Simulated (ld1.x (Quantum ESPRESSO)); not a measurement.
Cutoff test, Am (Z = 95), PAW

americium, PAW, made with ld1.x (Quantum ESPRESSO) 7.5 (LDA (PZ), scalar-relativistic). Core [Xe] 4f14 5d10, reference 5f7 6s2 6p6 6d0 7s1.5 7p0.5. Waves: 6s (bound): rcut 1.75, rcutus 2.25 bohr; 7s (bound): rcut 1.75, rcutus 2.25 bohr; 6p (bound): rcut 3.15, rcutus 3.50 bohr; 7p (bound): rcut 3.15, rcutus 3.50 bohr; 6d (bound, empty): rcut 2.90, rcutus 3.55 bohr; 6d channel at 1.15 Ry: rcut 2.90, rcutus 3.55 bohr; 5f (bound): rcut 0.95, rcutus 1.30 bohr; 5f channel at 0.3 Ry: rcut 0.95, rcutus 1.30 bohr. Local part: all-electron potential smoothed inside 2.75 bohr (lloc = -2). Core correction: Bessel-smoothed model core inside 0.65 bohr. Augmentation charge: PSQ, radius 0.80 bohr.

The pseudo-atom Hamiltonian at the reference potential is diagonalised in spherical Bessel functions j_l(qr) that vanish at 20 bohr, with q² up to the cutoff. All-electron valence levels (Ry): 6s -3.8158, 7s -0.3389, 6p -1.7544, 7p -0.1043, 6d -0.1455, 5f -0.2580.

Question: How do the lowest levels (Ry) of each channel move with the cutoff, and are there ghosts?

Answer:

| cutoff (Ry) | s #1 | s #2 | s #3 | p #1 | p #2 | d #1 | f #1 | f #2 | Σ f·Δε (mRy) |
| --- | --- | --- | --- | --- | --- | --- | --- | --- | --- |
| 8 | -3.8049 | -0.3186 | -0.0202 | -1.7543 | -0.0872 | -0.1454 | 0.0756 | 0.1836 | 2397.3 |
| 21 | -3.8157 | -0.3388 | -0.0236 | -1.7544 | -0.1042 | -0.1455 | 0.0755 | 0.1826 | 2335.0 |
| 45 | -3.8158 | -0.3389 | -0.0236 | -1.7544 | -0.1043 | -0.1455 | 0.0036 | 0.0775 | 1831.4 |
| 70 | -3.8158 | -0.3389 | -0.0236 | -1.7544 | -0.1043 | -0.1455 | -0.2489 | 0.0761 | 63.6 |
| 120 | -3.8158 | -0.3389 | -0.0236 | -1.7544 | -0.1043 | -0.1455 | -0.2576 | 0.0761 | 2.7 |
| 230 | -3.8158 | -0.3389 | -0.0236 | -1.7544 | -0.1043 | -0.1455 | -0.2580 | 0.0761 | 0.2 |
| 400 | -3.8158 | -0.3389 | -0.0236 | -1.7544 | -0.1043 | -0.1455 | -0.2580 | 0.0761 | 0.0 |

Result: no extra level below or beside the all-electron valence levels (s, p, d, f tested); 10 mRy is reached at 100 Ry and 1 mRy at 180 Ry.

Test run stopped at test 4 of 9 (negative rho).

Time and hardware: the calculation behind this took 2.5 s of wall time on one thread (processor not recorded).
